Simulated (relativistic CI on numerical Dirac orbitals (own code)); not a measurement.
# Energy levels of Md⁶²⁺

These numbers are calculated, not measured: Dirac-Coulomb-Breit CI, orbitals from a KLI potential per configuration, model QED (radiative potential, 1s self-energy scaled to tabulated hydrogen-like ionisation energies), unscaled Slater integrals (own radial code, finite nucleus).

Configuration list (outside the closed core [Ar] 3d10): 4s2 4p6 4d3, 4s2 4p6 4d2 4f, 4s2 4p5 4d4, 4s2 4p5 4d3 4f, 4s 4p6 4d4, 4s 4p6 4d3 4f, 4s2 4p6 4d 4f 5s, 4s2 4p6 4d2 5s, 4s2 4p6 4d2 5p, 4s2 4p5 4d3 5s, 4p6 4d4 4f, 4s2 4p6 4d2 5f, 4s 4p6 4d2 4f 5s, 4s2 4p6 4d 5s 5p, 4s2 4p6 4d2 6s, 4s2 4p6 4d2 6p, 4s2 4p6 4d2 6f, 4s2 4p6 4d2 7p, 4s2 4p6 4d 4f2, 4s2 4p6 4f3, 4s2 4p5 4d 4f3, 4s 4p6 4d 4f3, 4s2 4p6 4f2 5s, 4p6 4d5, 4p5 4d6, 4p5 4d5 4f, 4s2 4p6 4d 5s2, 4s2 4p6 4f 5s2, 4s2 4p5 4d 4f 5s2, 4s 4p6 4d 4f 5s2. Double excitations out of closed p, d and f shells are left out; levels of such configurations are missing from the list, as are those of other unlisted configurations, and high levels can miss mixing partners. These lack a partner that the ground configuration has and come out too high: 4s2 4p6 4d2 5p, 4s2 4p5 4d3 5s, 4s2 4p6 4d2 5f, 4s2 4p6 4d2 6s, 4s2 4p6 4d2 6p.

The lowest level is 4s2 4p6 4d3 2D_3/2, with 42 % of that term; Hund's rules for 4s2 4p6 4d3 give 4F with J = 3/2, of which the calculation keeps J, while another term leads.

```
No.  Configuration  Term     J  E (10³ cm⁻¹)   %  Landé g  Lifetime (s)
  1    4s2 4p6 4d3    2D   3/2           0.0  42    0.757              
  2    4s2 4p6 4d3    4F   5/2         719.5  78    1.059      1.26e-07
  3    4s2 4p6 4d3    4P   3/2         746.9  38    1.150      1.63e-07
  4    4s2 4p6 4d3    2H   9/2         771.5  50    1.021              
  5    4s2 4p6 4d3    2G   7/2         774.9  50    1.028      8.20e-05
  6    4s2 4p6 4d3    4P   1/2         776.2  55    1.770      4.38e-07
  7    4s2 4p6 4d3    2D   5/2         899.9  52    1.198      1.91e-06
  8    4s2 4p6 4d3    4F   7/2        1483.7  73    1.139      7.54e-08
  9    4s2 4p6 4d3    4F   9/2        1511.4  47    1.127      1.27e-07
 10    4s2 4p6 4d3    4P   3/2        1534.0  40    1.092      6.99e-08
 11    4s2 4p6 4d3    4P   5/2        1549.4  48    1.335      1.19e-07
 12    4s2 4p6 4d3    2P   1/2        1550.4  55    1.548      1.02e-07
 13    4s2 4p6 4d3    2H  11/2        1558.8  99    1.081      3.38e-07
 14    4s2 4p6 4d3    2F   7/2        1601.9  73    1.072      2.66e-07
 15    4s2 4p6 4d3    2F   5/2        1604.5  45    1.068      2.05e-07
 16    4s2 4p6 4d3    2D   3/2        1711.7  85    0.843      1.58e-07
 17    4p5 4d4(3P)   4P°   3/2        2179.5  20    1.386      3.67e-11
 18    4s2 4p6 4d3    2G   9/2        2276.9  46    1.176      6.74e-08
 19    4s2 4p6 4d3    2P   3/2        2344.1  46    1.172      6.51e-08
 20    4s2 4p6 4d3    2D   5/2        2396.3  57    1.177      5.93e-08
 21    4p5 4d4(3P)   4D°   5/2        2856.9  29    1.458      3.91e-11
 22    4p5 4d4(5D)   4P°   1/2        2903.8  27    1.693      2.18e-11
 23    4p5 4d4(3P)   2D°   3/2        2911.4  26    1.292      4.40e-11
 24    4p5 4d4(1D)   2F°   7/2        2911.6  24    1.211      4.43e-11
 25    4p5 4d4(3F)   4F°   9/2        2914.0  27    1.178      4.72e-11
 26    4p5 4d4(1G)   2H°  11/2        2941.5  30    1.134      8.47e-11
 27    4p5 4d4(1G)   2G°   7/2        2954.7  21    1.097      2.91e-11
 28    4p5 4d4(1G)   2F°   5/2        2980.5  24    1.036      2.54e-11
 29    4p5 4d4(3F)   4D°   3/2        3008.2  21    1.374      2.79e-11
 30    4p5 4d4(3F)   4D°   5/2        3021.5  22    1.206      1.63e-11
```

Energies count from the lowest computed level; ° marks odd parity; lifetimes are radiative, by E1, M1, E2, M2, E3 decay to levels of this space only; some are left blank where a channel outside the calculation adds to the decay or the decay crosses a small, uncertain gap. Percentages are summed over parent terms; the parents shown are those of the largest component, closed shells are left out there.

The mean weight of the leading LS term, summed over parents, in these 30 levels is 45 %, and that of the leading jj configuration (from the same eigenvectors) 98 %, so jj coupling describes them better and the LS labels are nominal.

At this charge energies of transitions that change n are usually good to better than 1 %, and those within a shell (Δn = 0) to a few per cent.

LS names give the leading component of a level, which can be under half, so a name can repeat, a term be missing and a line seem to break the LS rules.

Timing: the run behind this needed 15 s on one thread of Intel Xeon Platinum 8375C (Ice Lake). The host was shared, so the time is rough.
